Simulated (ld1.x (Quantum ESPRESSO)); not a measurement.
**Pseudopotential generation for calcium: PAW, LDA (PZ), scalar-relativistic.**

- Element: calcium
- Generator: ld1.x (Quantum ESPRESSO) 7.5
- Type: PAW
- Functional: LDA (PZ)
- Relativity: scalar-relativistic
- Frozen core: [Ar]
- Valence charge: 2
- Reference configuration: 3d0 4s2 4p0
- Partial waves: 4s (bound): rcut 2.00, rcutus 2.60 bohr; 4s channel at 2.5 Ry: rcut 2.00, rcutus 2.60 bohr; 4p (bound, empty): rcut 4.00, rcutus 4.20 bohr; 4p channel at 0.55 Ry: rcut 4.00, rcutus 4.20 bohr; 3d (bound, empty): rcut 1.55, rcutus 1.65 bohr; 3d channel at 3.8 Ry: rcut 1.55, rcutus 1.65 bohr
- Local potential: all-electron potential smoothed inside 1.40 bohr (lloc = -1)
- Core correction: Bessel-smoothed model core inside 1.30 bohr
- Augmentation charge: BESSEL, radius 1.30 bohr

Does this generation succeed?

No. ld1.x (Quantum ESPRESSO) 7.5 stopped with "new_paw_hamiltonian: negative rho": the spherical valence density built from the smooth waves and the augmentation charge turned negative at some radius.

Timing: the run behind this lasted 0.13 s of wall time on one thread (processor not recorded).
